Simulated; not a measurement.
Values are calculated unless marked as measured or tabulated.
The radon ion Rn72+, 14 electrons, occupied as [Ne] 3s1.75 3p2 4p0.25 (fractional occupations, a model configuration).

Code: a radial shooting solver on a logarithmic mesh with Libxc functionals. Model: scalar-relativistic Kohn-Sham, AM05, spin-polarised, spherical densities, finite nucleus; open shells are filled with parallel spins first (spin-orbit coupling, left out, can overturn this in heavy ions); Fermi nuclear charge, rms radius 5.6915 fm.

Energy parts (hartree):
total: -16862.1490
kinetic: 20103.8640
electron-nucleus: -38114.4682
Hartree: 1325.9844
exchange-correlation: -177.5292

Orbitals (lengths in bohr, moments of r in powers of bohr; <r^-3> diverges for s and p1/2; r(max) is where P^2 peaks):
orbital,occ.,eigenvalue (hartree),r(max),<r^-3>,<r>,<r^4>
1s up,1,-3861.139,0.009132,-,0.01505,2.782e-07
1s down,1,-3860.696,0.009132,-,0.01504,2.781e-07
2s up,1,-890.4798,0.05315,-,0.06261,0.00003728
2s down,1,-890.1360,0.05316,-,0.06259,0.00003720
2p up,3,-792.0559,0.04455,36750,0.05719,0.00003129
2p down,3,-791.6147,0.04457,36750,0.05717,0.00003122
3s up,1,-360.7412,0.1438,-,0.1516,0.001008
3s down,0.75,-359.2477,0.1438,-,0.1516,0.001011
3p up,2,-332.1380,0.1429,10500,0.1510,0.001055
3p down,0,-330.6586,0.1429,10500,0.1511,0.001059
4p up,0.25,-180.4953,0.2913,4275,0.2870,0.01220
4p down,0,-179.8301,0.2919,4261,0.2877,0.01230

The highest occupied level is 4p up at -4911.5 eV. The configuration is held as typed, so some empty levels lie below it. The electron density at the nucleus is 4.062e+06 e/bohr^3 (large components only). The density falls to 0.001 e/bohr^3 at r = 0.63 bohr. Summed over all electrons, <r^2> = 0.1560 bohr^2, which gives a Langevin (diamagnetic) susceptibility term of -0.124 x 10^-6 cm^3/mol. Spin moment in Bohr magnetons: 2.5. The spin density at the nucleus is 17131 e/bohr^3 (1s -209, 2s -19, 3s 17360).

Run time: the run behind this needed 0.16 s of wall time on one thread (processor not recorded).
